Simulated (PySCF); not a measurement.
# Finite-field polarisability of Rb- (rubidium, charge -1)

[Kr] 5s2, closed-shell 1S. Computed with PySCF 2.14 in def2-TZVPPD with the def2 core potential (28 electrons) (6s4p3d1f, 40 functions), with a scalar-relativistic core potential. Frozen: nothing. Energy changes in a uniform field (μhartree):

```
axis   F (au)        HF       MP2      CCSD   CCSD(T)
   x  0.00044   -99.973   -81.097   -95.269   -95.675
   x  0.00088  -399.930  -324.432  -380.881  -382.526
```

Q: Derive α along x at CCSD(T) from the two fields.

A: With ΔE = −αF²/2 − γF⁴/24, α = −(16 ΔE(F) − ΔE(2F))/(6F²) = 988.5 bohr³.

Q: And the mean polarisability at each level?

A: HF 1033, MP2 837.7, CCSD 984.4, CCSD(T) 988.5 bohr³.

The polarisability of an anion needs two sets of diffuse s and p functions; this basis lacks them, so these values show the method and not the converged property.
